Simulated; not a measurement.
Relaxation of Al(Me)F (multiplicity 2). Method: PBE0/def2-TZVP, unrestricted.

Input:
```yaml
crystal:
  periodic: [false, false, false]
  atoms:
    - { symbol: Al, position_ang: [0.4947, -0.8988, 0.9756] }
    - { symbol: C, position_ang: [0.0086, 0.5739, -0.3707] }
    - { symbol: H, position_ang: [-0.7775, 1.2409, 0.0173] }
    - { symbol: H, position_ang: [-0.3063, 0.1579, -1.3818] }
    - { symbol: H, position_ang: [0.9114, 1.1966, -0.5547] }
    - { symbol: F, position_ang: [-0.3309, -2.2705, 1.3143] }
basis:
  gaussian: { orbitals: def2-TZVP }
hamiltonian:
  xc: pbe0
magnetization:
  spin_polarized: true
  initial_magnetization: 1
relax:
  f_tol: 0.004
  max_steps: 150
  escape_saddle: false
```

Output:

```
[...]
the calculation of the forces begins
reference -10395.56949013 eV, -382.0301323924 hartree; 16, 15 occupied and 101, 102 virtual orbitals, 747 factors
relax step   2: F+E_penalty+E_count = -10395.56946095 eV  Δ(F+E_penalty+E_count) = -1.270e-1 eV  max|allowed force component| = 4.365e-1 eV/Å  Δτ_max = 0.1630 Å  (31 SCF iters, accepted)
these checks for a lower state are left out or cut short: starts, cluster_reference, orbital_swaps, neighbouring_geometries, increment
integrals: 0.03 GiB planned
747 factors; their error is unknown
mean field: 0.43 GiB planned
mean field -10395.58801399 eV, -382.0308131315 hartree, gradient 1.3e-5 eV, S^2 0.752543; 0 other end points of the search recorded, 0 dependent functions left out
the calculation of the forces begins
reference -10395.58804280 eV, -382.0308141904 hartree; 16, 15 occupied and 101, 102 virtual orbitals, 747 factors
relax step   3: F+E_penalty+E_count = -10395.58801399 eV  Δ(F+E_penalty+E_count) = -1.855e-2 eV  max|allowed force component| = 9.505e-2 eV/Å  Δτ_max = 0.0804 Å  (31 SCF iters, accepted)
these checks for a lower state are left out or cut short: starts, cluster_reference, orbital_swaps, neighbouring_geometries, increment
integrals: 0.03 GiB planned
747 factors; their error is unknown
mean field: 0.43 GiB planned
mean field evaluation 32: about -10395.5884 eV, gradient 1.4e-1 eV
mean field -10395.58843024 eV, -382.0308284284 hartree, gradient 2.0e-5 eV, S^2 0.752567; 0 other end points of the search recorded, 0 dependent functions left out
the calculation of the forces begins
reference -10395.58845902 eV, -382.0308294860 hartree; 16, 15 occupied and 101, 102 virtual orbitals, 747 factors
relax step   4: F+E_penalty+E_count = -10395.58843024 eV  Δ(F+E_penalty+E_count) = -4.163e-4 eV  max|allowed force component| = 2.341e-2 eV/Å  Δτ_max = 0.0090 Å  (32 SCF iters, accepted)
these checks for a lower state are left out or cut short: starts, cluster_reference, orbital_swaps, neighbouring_geometries, increment
integrals: 0.03 GiB planned
747 factors; their error is unknown
mean field: 0.43 GiB planned
mean field -10395.58851069 eV, -382.0308313847 hartree, gradient 2.0e-5 eV, S^2 0.752576; 0 other end points of the search recorded, 0 dependent functions left out
the calculation of the forces begins
reference -10395.58853945 eV, -382.0308324418 hartree; 16, 15 occupied and 101, 102 virtual orbitals, 747 factors
relax step   5: F+E_penalty+E_count = -10395.58851069 eV  Δ(F+E_penalty+E_count) = -8.044e-5 eV  max|allowed force component| = 7.848e-3 eV/Å  Δτ_max = 0.0054 Å  (32 SCF iters, accepted)
these checks for a lower state are left out or cut short: starts, cluster_reference, orbital_swaps, neighbouring_geometries, increment
integrals: 0.03 GiB planned
747 factors; their error is unknown
mean field: 0.43 GiB planned
mean field -10395.58864801 eV, -382.0308364313 hartree, gradient 2.4e-5 eV, S^2 0.752566; 0 other end points of the search recorded, 0 dependent functions left out
the calculation of the forces begins
reference -10395.58867676 eV, -382.0308374877 hartree; 16, 15 occupied and 101, 102 virtual orbitals, 747 factors
relax step   6: F+E_penalty+E_count = -10395.58864801 eV  Δ(F+E_penalty+E_count) = -1.373e-4 eV  max|allowed force component| = 1.307e-2 eV/Å  Δτ_max = 0.0186 Å  (31 SCF iters, accepted)
these checks for a lower state are left out or cut short: starts, cluster_reference, orbital_swaps, neighbouring_geometries, increment
integrals: 0.03 GiB planned
747 factors; their error is unknown
mean field: 0.43 GiB planned
mean field -10395.58878241 eV, -382.0308413703 hartree, gradient 2.2e-5 eV, S^2 0.752593; 0 other end points of the search recorded, 0 dependent functions left out
the calculation of the forces begins
reference -10395.58881103 eV, -382.0308424221 hartree; 16, 15 occupied and 101, 102 virtual orbitals, 747 factors
relax step   7: F+E_penalty+E_count = -10395.58878241 eV  Δ(F+E_penalty+E_count) = -1.344e-4 eV  max|allowed force component| = 7.881e-2 eV/Å  Δτ_max = 0.0617 Å  (31 SCF iters, accepted)
these checks for a lower state are left out or cut short: starts, cluster_reference, orbital_swaps, neighbouring_geometries, increment
integrals: 0.03 GiB planned
747 factors; their error is unknown
mean field: 0.43 GiB planned
mean field evaluation 64: about -10395.5890 eV, gradient 2.1e-5 eV
mean field -10395.58901684 eV, -382.0308499857 hartree, gradient 2.1e-5 eV, S^2 0.752582; 0 other end points of the search recorded, 0 dependent functions left out
the calculation of the forces begins
reference -10395.58904548 eV, -382.0308510379 hartree; 16, 15 occupied and 101, 102 virtual orbitals, 747 factors
relax step   8: F+E_penalty+E_count = -10395.58901684 eV  Δ(F+E_penalty+E_count) = -2.344e-4 eV  max|allowed force component| = 2.007e-2 eV/Å  Δτ_max = 0.0136 Å  (32 SCF iters, accepted)
these checks for a lower state are left out or cut short: starts, cluster_reference, orbital_swaps, neighbouring_geometries, increment
integrals: 0.03 GiB planned
747 factors; their error is unknown
mean field: 0.43 GiB planned
mean field -10395.58907295 eV, -382.0308520476 hartree, gradient 2.1e-5 eV, S^2 0.752583; 0 other end points of the search recorded, 0 dependent functions left out
the calculation of the forces begins
reference -10395.58910157 eV, -382.0308530994 hartree; 16, 15 occupied and 101, 102 virtual orbitals, 747 factors
relax step   9: F+E_penalty+E_count = -10395.58907295 eV  Δ(F+E_penalty+E_count) = -5.611e-5 eV  max|allowed force component| = 2.711e-3 eV/Å  Δτ_max = 0.0112 Å  (32 SCF iters, accepted)
these checks for a lower state are left out or cut short: starts, cluster_reference, orbital_swaps, neighbouring_geometries, increment
integrals: 0.03 GiB planned
747 factors; their error is unknown
mean field: 0.43 GiB planned
mean field -10395.58911001 eV, -382.0308534096 hartree, gradient 1.7e-5 eV, S^2 0.752588; 0 other end points of the search recorded, 0 dependent functions left out
the calculation of the forces begins
reference -10395.58913860 eV, -382.0308544601 hartree; 16, 15 occupied and 101, 102 virtual orbitals, 747 factors
relax step  10: F+E_penalty+E_count = -10395.58911001 eV  Δ(F+E_penalty+E_count) = -3.706e-5 eV  max|allowed force component| = 1.799e-2 eV/Å  Δτ_max = 0.0244 Å  (33 SCF iters, accepted)
these checks for a lower state are left out or cut short: starts, cluster_reference, orbital_swaps, neighbouring_geometries, increment
integrals: 0.03 GiB planned
747 factors; their error is unknown
mean field: 0.43 GiB planned
mean field -10395.58912098 eV, -382.0308538127 hartree, gradient 1.2e-5 eV, S^2 0.752585; 0 other end points of the search recorded, 0 dependent functions left out
the calculation of the forces begins
reference -10395.58914957 eV, -382.0308548632 hartree; 16, 15 occupied and 101, 102 virtual orbitals, 747 factors
relax step  11: F+E_penalty+E_count = -10395.58912098 eV  Δ(F+E_penalty+E_count) = -1.097e-5 eV  max|allowed force component| = 7.703e-3 eV/Å  Δτ_max = 0.0014 Å  (26 SCF iters, accepted)
these checks for a lower state are left out or cut short: starts, cluster_reference, orbital_swaps, neighbouring_geometries, increment
integrals: 0.03 GiB planned
747 factors; their error is unknown
mean field: 0.43 GiB planned
mean field -10395.58912435 eV, -382.0308539363 hartree, gradient 2.3e-5 eV, S^2 0.752583; 0 other end points of the search recorded, 0 dependent functions left out
the calculation of the forces begins
reference -10395.58915293 eV, -382.0308549868 hartree; 16, 15 occupied and 101, 102 virtual orbitals, 747 factors
relax step  12: F+E_penalty+E_count = -10395.58912435 eV  Δ(F+E_penalty+E_count) = -3.365e-6 eV  max|allowed force component| = 1.262e-4 eV/Å  Δτ_max = 0.0017 Å  (25 SCF iters, accepted)
integrals: 0.03 GiB planned
747 factors; their error is unknown
mean field: 0.43 GiB planned
mean field evaluation 96: about -10395.4872 eV, gradient 4.5e0 eV
mean field -10395.58912435 eV, -382.0308539363 hartree, gradient 2.5e-5 eV, S^2 0.752583; 1 other end points of the search recorded, 0 dependent functions left out
the calculation of the forces begins
reference -10395.58915293 eV, -382.0308549868 hartree; 16, 15 occupied and 101, 102 virtual orbitals, 747 factors
Total energy: -10395.58915293 eV, -382.0308549868 hartree
Atom 0 at     0.636160    -0.882827     0.883056 Å, force     0.000073    -0.000065    -0.000126 eV/Å
Atom 1 at     0.061850     0.535781    -0.350883 Å, force     0.000077    -0.000032     0.000030 eV/Å
Atom 2 at    -0.802659     1.052137     0.078348 Å, force    -0.000062    -0.000105    -0.000006 eV/Å
Atom 3 at    -0.252116     0.080239    -1.295377 Å, force     0.000024     0.000061    -0.000059 eV/Å
Atom 4 at     0.847001     1.265596    -0.552038 Å, force    -0.000041     0.000037     0.000057 eV/Å
Atom 5 at    -0.490237    -2.050925     1.236894 Å, force    -0.000071     0.000104     0.000105 eV/Å
Dipole moment:     0.192615     0.312434    -0.139601 e Å
```

Vibrations at the relaxed geometry, end of the output:

```
mean field -10395.58913947 eV, -382.0308544920 hartree, gradient 1.8e-6 eV, S^2 0.752584; 0 other end points of the search recorded, 0 dependent functions left out
the calculation of the forces begins
reference -10395.58916825 eV, -382.0308555497 hartree; 16, 15 occupied and 101, 102 virtual orbitals, 747 factors
Total energy: -10395.58917343 eV, -382.0308557403 hartree
Atom 0 at     0.636160    -0.882827     0.883056 Å, force    -0.000323    -0.000525    -0.000035 eV/Å
Atom 1 at     0.061850     0.535781    -0.350883 Å, force     0.000032    -0.000066     0.000062 eV/Å
Atom 2 at    -0.802659     1.052137     0.078348 Å, force    -0.000077    -0.000106    -0.000012 eV/Å
Atom 3 at    -0.252116     0.080239    -1.295376 Å, force     0.000051     0.000073    -0.000076 eV/Å
Atom 4 at     0.847001     1.265596    -0.552038 Å, force    -0.000027     0.000049     0.000067 eV/Å
Atom 5 at    -0.490237    -2.050925     1.236894 Å, force     0.000343     0.000576    -0.000006 eV/Å
Dipole moment:     0.192613     0.312435    -0.139601 e Å
Vibrations: 52.36 191.81 561.98 588.16 671.55 819.42 1175.33 1425.02 1435.96 3037.15 3121.63 3152.10 cm⁻¹, zero-point energy 1.006285 eV
```

Outcome: the intended bonds are there, in a shape that is bent, 116°; minimum. No other multiplicity that converged ends lower. <S²> = 0.75. Bonds are judged by distance (1.2 times the sum of covalent radii, 1.32 for bridging hydrogen, 1.5 where pieces are held stiffly; atoms across a flat four-ring of two O, N, S or halogen bridges, and doubly bridged s-block atoms, are not joined).
